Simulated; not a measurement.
Q: Coulomb parameter of the 4f shell of the europium ion Eu+ in the model configuration [Xe] 4f5.5 6s1 6p1.5, as a second difference U = [E(n + 0.25) + E(n - 0.25) - 2 E(n)] / (0.25)^2 with all orbitals relaxed. "Bare": the charge of the atom changes with n. "Screened": the 6p shell takes up the change at fixed total charge, which measures U(4f,4f) + U(6p,6p) - 2 U(4f,6p). Method: scalar-relativistic Kohn-Sham, PBE, spin-unpolarised, spherical densities, finite nucleus; Fermi nuclear charge, rms radius 5.1115 fm; computed with a radial shooting solver on a logarithmic mesh with Libxc functionals. Estimate both.

A: U(bare) = 16.857 eV, U(screened by 6p) = 9.349 eV, against the Slater integral F0(4f,4f) = 29.558 eV with frozen orbitals.

Cost: 5 timed runs behind this needed 0.21 to 0.23 s of wall time each (median 0.22 s), on one thread (processor not recorded).
